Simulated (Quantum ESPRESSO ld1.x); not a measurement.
All-electron atom: Er6+ in [Kr] 4d10 4f10 5s2 5p4. Calculated with ld1.x of Quantum ESPRESSO 7.5: scalar-relativistic Kohn-Sham, LDA (Slater exchange, VWN5 correlation), spin-unpolarised, spherical densities, point nucleus.

X-ray form factor f0, the Fourier transform of the density (f0(0) = 62):

| sin(theta)/lambda (1/angstrom) | f0 (electrons) |
|---|---|
| 0.05 | 61.550 |
| 0.1 | 60.250 |
| 0.15 | 58.234 |
| 0.2 | 55.691 |
| 0.25 | 52.827 |
| 0.3 | 49.832 |
| 0.4 | 43.996 |
| 0.5 | 38.823 |
| 0.6 | 34.421 |
| 0.8 | 27.520 |
| 1 | 22.602 |
| 1.25 | 18.591 |
| 1.5 | 16.075 |
| 2 | 12.564 |

Timing: the calculation behind this took 1.4 s of wall time on one thread (processor not recorded).
